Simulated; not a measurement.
Ra33+, configuration [Kr] 4d10 4f9. Method: Dirac Kohn-Sham, BLYP, spin-unpolarised, spherical densities, finite nucleus; open shells fill j = l - 1/2 first; Fermi nuclear charge, rms radius 5.7211 fm; computed with a radial shooting solver on a logarithmic mesh with Libxc functionals.

Normalised radial functions P(r) = r R(r) (large component), r in bohr:

```
   r/bohr * 4s1/2, o 4p1/2, + 4d5/2 (the largest magnitude, 2.06, reaches the edge; | marks zero, & curves that meet)
0.0007237                             &  *
 0.000816                             &  *
0.0009274                             +o *
 0.001046                             +o  *
 0.001179                             +o  *
 0.001329                             +o  *
 0.001499                             +o  *
  0.00169                             +o   *
 0.001921                             +o   *
 0.002165                             +o   *
 0.002442                             +o    *
 0.002753                             + o   *
 0.003104                             + o   *
   0.0035                             + o    *
 0.003977                             + o    *
 0.004485                             +  o   *
 0.005056                             +  o   *
 0.005701                             +  o   *
 0.006428                             +   o  *
 0.007247                             +   o  *
 0.008171                             +    o *
 0.009287                             +     &
  0.01047                             +    *o
  0.01181                             +   *  o
  0.01331                             |+ *    o
  0.01501                             |+*      o
  0.01692                             *+        o
  0.01923                           * |+        o
  0.02169                         *   | +        o
  0.02445                       *     | +        o
  0.02757                     *       |  +       o
  0.03108                   *         |   +      o
  0.03505                  *          |    +    o
  0.03983                  *          |     + o
  0.04491                  *          |     o+
  0.05063                    *        |  o     +
  0.05709                       *     o         +
  0.06437                         o*  |           +
  0.07258                     o       | *          +
  0.08249                 o           |      *       +
    0.093               o             |           *  +
   0.1049             o               |              &
   0.1182             o               |            +  *
   0.1333                o            |          +   *
   0.1503                    o        |      +    *
   0.1695                           o |+   *
   0.1926                        + *  |     o
   0.2172                 *+          |             o
   0.2448          * +                |                   o
   0.2761    *   +                    |                        o
   0.3113  *  +                       |                          o
   0.3509   *+                        |                         o
   0.3989      &                      |                     o
   0.4497         + *                 |                 o
   0.5071             +  *            |            o
   0.5717                 +   *       |       o
   0.6446                     +  *    |    o
   0.7268                        +  * |  o
    0.826                           +*|o
   0.9314                            +&
     1.05                             &
    1.184                             &
```

4s1/2: eigenvalue -2196.2 eV, 3 radial nodes at r = 0.0167, 0.0689, 0.184 bohr, <r> = 0.335 bohr, 90 % of the charge inside 0.478 bohr. 4p1/2: eigenvalue -2054.6 eV, 2 radial nodes at r = 0.0573, 0.175 bohr, <r> = 0.333 bohr, 90 % of the charge inside 0.480 bohr. 4d5/2: eigenvalue -1594.9 eV, 1 radial node at r = 0.175 bohr, <r> = 0.366 bohr, 90 % of the charge inside 0.538 bohr.

Time and hardware: the run behind this took 0.1 s (wall time) on one thread (processor not recorded).
